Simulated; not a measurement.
Calculated with an electronic-structure code (gas phase, PBE0-D4/def2-TZVP geometries, no zero-point term in ΔE). CCSD(T)/CBS is the MP2 limit (def2-TZVPP, def2-QZVPP) plus CCSD(T) − MP2 in def2-TZVPP, frozen cores. This one scheme is used for every species. DFT in def2-TZVPP. HSE06 is defined as in plane-wave codes. def2 core potentials past Kr. For Te outer-core shells are correlated without core-valence functions, which leaves a few kJ/mol of doubt a bond. Scalar relativity is left out up to krypton.

`[CH3][Zn][F]` + `C#C[TeH]` → `[CH3][Zn][TeH]` + `C#CF`  (formal exchange of groups at a Zn–F bond)

CCSD(T)/CBS gives +19.5 kcal/mol.

Problem. Another level gave +13.3 kcal/mol. Which?
A. r2SCANh/def2-TZVPP
B. B2PLYP/def2-TZVPP
C. HSE06-D4/def2-TZVPP
D. SCS-MP2/def2-TZVPP

Solution. C. HSE06-D4 13.3, B2PLYP 18.4, r2SCANh 15.5, SCS-MP2/def2-TZVPP 21.4 kcal/mol.

Largest T1 diagnostic among the species: 0.016.

From BLYP to BHLYP (50 % exact exchange), in def2-TZVPP and without D4, ΔE moves by −2.6 kcal/mol. Leaving LDA and LC-ωPBE aside and taking each functional with its dispersion term where it has one, the values, not all of them listed here, spread over 5.8 kcal/mol, from HSE06-D4 to B97M-V. LDA lies −3.5 kcal/mol from PBE without D4. At CCSD(T), def2-SVP lies −9.3 kcal/mol from the extrapolated value and def2-TZVPP −0.1 kcal/mol.

Wall times of runs on species here (4 to 7 atoms): LC-wPBE/def2-TZVPP single point (4 runs), 1.1 to 4.1 s each; PBE0-D4/def2-TZVP vibrational analysis (4 runs), 15 to 60 s each. They ran on 2 to 4 threads of various AMD EPYC, Arm Neoverse and Intel Xeon processors. The hosts were shared with other jobs. The program was a development build.
